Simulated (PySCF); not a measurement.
Screening by computed properties: pick the candidate that meets the target.

All species are isolated and taken at one optimised geometry, non-relativistic unless stated. Electronic properties by PySCF.

The conformers computed, where there is a choice (atom-mapped SMILES and torsion angles):
- `[H]/[N:4]=[CH:3]\[C:2](=[CH2:1])[SiH2:5][F:6]`: C1–C2–C3–N4 -174°, C1–C2–Si5–F6 119°
- `[cH:1]1[cH:2][s:3][c:4]([C@H:5]2[CH2:6][SiH2:7]2)[cH:8]1`: S3–C4–C5–C6 -26°
- `[Cl:1]/[CH:2]=[CH:3]/[O:4][Si@H:5]([Cl:6])[CH2:7][Cl:8]`: C2–C3–O4–Si5 -3°, C3–O4–Si5–Cl6 56°, O4–Si5–C7–Cl8 -58°
- `[CH2:1]=[CH:2][Si@@H:3]([F:4])[N:5]=[CH2:6]`: C1–C2–Si3–F4 40°, C2–Si3–N5–C6 113°
- `[NH2:1][C:2](=[O:3])[SiH2:4][NH:5][SiH3:6]`: N1–C2–Si4–N5 180°, C2–Si4–N5–Si6 180°, H–N1–C2–O3 0°, H–N1–C2–O3 180°

The conformers of `C[C@@H]1CS[SiH2]S1` aren't listed.

**Question.** Wanted: dipole moment below 1.3 D (PBE0/def2-SVPD) and smallest rotational constant below 1.1 GHz (GFN2-xTB), at GFN2-xTB geometries. Which candidate meets both?
A. `C=C[Si@@H](F)N=C`
B. `[H]/N=C\C(=C)[SiH2]F`
C. `Clc1cccc2cnnn12`
D. `Cl/C=C/O[Si@H](Cl)CCl`
E. `c1csc([C@H]2C[SiH2]2)c1`
F. `N#Cc1cccnc1`
G. `CC#CC(C#N)C#N`

**Answer.** E. Computed values:
| species | dipole moment | smallest rotational constant |
| --- | --- | --- |
| c1csc([C@H]2C[SiH2]2)c1 | 1.01 D | 0.860 GHz |
| Cl/C=C/O[Si@H](Cl)CCl | 1.52 D | 0.421 GHz |
| C=C[Si@@H](F)N=C | 2.76 D | 1.494 GHz |
| [H]/N=C\C(=C)[SiH2]F | 3.43 D | 1.619 GHz |
| N#Cc1cccnc1 | 3.97 D | 1.257 GHz |
| CC#CC(C#N)C#N | 4.93 D | 0.972 GHz |
| Clc1cccc2cnnn12 | 5.10 D | 0.748 GHz |

**Question.** Wanted: lowest singlet excitation below 4.8 eV (TDDFT PBE0/def2-SVPD) and static isotropic polarisability below 90 au (PBE0/def2-SVPD), at GFN2-xTB geometries. Which candidate meets both?
A. `Clc1cccc2cnnn12`
B. `c1csc([C@H]2C[SiH2]2)c1`
C. `CC#CC(C#N)C#N`
D. `NC(=O)[SiH2]N[SiH3]`
E. `[H]/N=C\C(=C)[SiH2]F`
F. `Cl/C=C/O[Si@H](Cl)CCl`
G. `S1C[C@@H](C)S[SiH2]1`

**Answer.** E. Computed values:
```
                species  lowest singlet excitation  static isotropic polarisability
        Clc1cccc2cnnn12                    4.20 eV                         102.5 au
   [H]/N=C\C(=C)[SiH2]F                    4.30 eV                          69.5 au
c1csc([C@H]2C[SiH2]2)c1                    4.60 eV                         116.2 au
    NC(=O)[SiH2]N[SiH3]                    4.93 eV                          85.4 au
   S1C[C@@H](C)S[SiH2]1                    5.15 eV                          98.4 au
  Cl/C=C/O[Si@H](Cl)CCl                    5.91 eV                         105.1 au
          CC#CC(C#N)C#N                    6.49 eV                          74.6 au
```

**Question.** Wanted: HOMO–LUMO gap between 5.2 eV and 6 eV (PBE0/def2-SVPD) and electronic spatial extent ⟨r²⟩ about the centre of nuclear charge above 1200 bohr² (PBE0/def2-SVPD), at GFN2-xTB geometries. Which candidate meets both?
A. `Clc1cccc2cnnn12`
B. `c1csc([C@H]2C[SiH2]2)c1`
C. `Cl/C=C/O[Si@H](Cl)CCl`
D. `[H]/N=C\C(=C)[SiH2]F`
E. `NC(=O)[SiH2]N[SiH3]`
F. `F[Si@H](C=C)N=C`
G. `CC#CC(C#N)C#N`

**Answer.** B. Computed values:
| species | HOMO–LUMO gap | electronic spatial extent ⟨r²⟩ about the centre of nuclear charge |
| --- | --- | --- |
| Clc1cccc2cnnn12 | 5.02 eV | 1413 bohr² |
| c1csc([C@H]2C[SiH2]2)c1 | 5.32 eV | 1398 bohr² |
| [H]/N=C\C(=C)[SiH2]F | 5.90 eV | 751 bohr² |
| F[Si@H](C=C)N=C | 6.07 eV | 810 bohr² |
| Cl/C=C/O[Si@H](Cl)CCl | 6.72 eV | 2465 bohr² |
| NC(=O)[SiH2]N[SiH3] | 6.97 eV | 1271 bohr² |
| CC#CC(C#N)C#N | 8.17 eV | 1150 bohr² |

**Question.** Wanted: lowest triplet excitation (Tamm–Dancoff) between 3.1 eV and 4.1 eV (TDA PBE0/def2-SVPD) and HOMO energy below -7.5 eV (PBE0/def2-SVPD), at GFN2-xTB geometries. Which candidate meets both?
A. `Clc1cccc2cnnn12`
B. `Cl/C=C/O[Si@H](Cl)CCl`
C. `NC(=O)[SiH2]N[SiH3]`
D. `[H]/N=C\C(=C)[SiH2]F`
E. `c1csc([C@H]2C[SiH2]2)c1`
F. `CC#CC(C#N)C#N`
G. `S1C[C@@H](C)S[SiH2]1`

**Answer.** D. Computed values:
```csv
species,lowest triplet excitation (Tamm–Dancoff),HOMO energy
Clc1cccc2cnnn12,2.97 eV,-6.74 eV
c1csc([C@H]2C[SiH2]2)c1,3.26 eV,-5.89 eV
[H]/N=C\C(=C)[SiH2]F,3.56 eV,-7.71 eV
Cl/C=C/O[Si@H](Cl)CCl,3.98 eV,-7.14 eV
NC(=O)[SiH2]N[SiH3],4.27 eV,-7.30 eV
S1C[C@@H](C)S[SiH2]1,4.80 eV,-7.01 eV
CC#CC(C#N)C#N,5.34 eV,-8.60 eV
```

Time and hardware: 9 timed runs behind this (TDDFT PBE0/def2-SVPD; inputs of 12 to 16 atoms) needed 26 s to 2.2 min of wall time each (median 52 s), on one thread of Arm Neoverse N1 or Arm Neoverse V2 (where recorded). Some hosts were shared with other jobs, which can slow a run.
